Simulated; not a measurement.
Consider the formal exchange of groups at a C–Zn bond: `C[S][Zn][CH3]` + `[AlH2][Cl]` → `[CH3][AlH][Cl]` + `C[S][ZnH]`.

Computed with an electronic-structure code on PBE0-D4/def2-TZVP structures; ΔE is electronic, products minus reactants. CCSD(T)/CBS adds triple-zeta CCSD(T) − MP2 to the extrapolated MP2 energy (def2 sets, frozen cores). This one scheme is used for every species. Functionals use def2-TZVPP. Scalar relativity is left out up to krypton. One conformer a species, not always the lowest.

Q: Is it downhill or uphill in electronic energy at CCSD(T)/CBS, and by how much? (Best estimate.)

A: the program gave: Downhill: ΔE = -0.16 eV.

Q: What do these levels give: revPBE, r2SCAN0, MP2/def2-SVP, MP2/def2-QZVPP, SCS-MP2/def2-QZVPP, HF/CBS(def2)? (Best estimate.)

A: the program gave: revPBE -0.20, r2SCAN0 -0.24, MP2/def2-SVP -0.12, MP2/def2-QZVPP -0.13, SCS-MP2/def2-QZVPP -0.14, HF/CBS(def2) -0.23 eV.

Largest T1 diagnostic among the species: 0.014.

In def2-TZVPP, CCSD(T) changes the Hartree–Fock value by +0.06 eV (the triples alone add +0.01 eV) and MP2 changes it by +0.10 eV. From BLYP to BHLYP (50 % exact exchange), in def2-TZVPP and without D4, ΔE moves by −0.03 eV. Leaving LDA and LC-ωPBE aside and taking each functional with its dispersion term where it has one, the values, not all of them listed here, spread over 0.06 eV, from r2SCAN0-D4 to B2PLYP.

Wall times of runs on species here (4 to 10 atoms): CCSD(T)/def2-SVP single point (2 runs), 0.2 to 1.1 s each; PBE0-D4/def2-TZVP vibrational analysis (4 runs), 2.9 s to 2.2 min each. They ran on 2 to 4 threads of Arm Neoverse V1 or Arm Neoverse V2 (where recorded). Some hosts were shared with other jobs. The program was a development build.
